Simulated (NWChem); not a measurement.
```tsv
	SMILES	formula	geometry optimised at
A	[SiH3][Zn][SiH3]	ZnSi2H6	PBE0/def2-SVP
B	[SH][PbH]	PbH2S, singlet	PBE0/def2-SVP
C	[Cd]([SiH3])[SiH3]	CdSi2H6	PBE0/def2-SVP
D	[F][Pb][SH]	PbHSF, singlet	PBE0/def2-SVP
```

Rank by static isotropic polarisability, lowest first, as NWChem gives it at CAM-B3LYP/def2-SVPD; def2 core potentials past Kr. Flexible species stand in one conformer each, which need not be the lowest.

D (66.3 bohr³), B (72.4 bohr³), A (95.6 bohr³), C (104.4 bohr³)
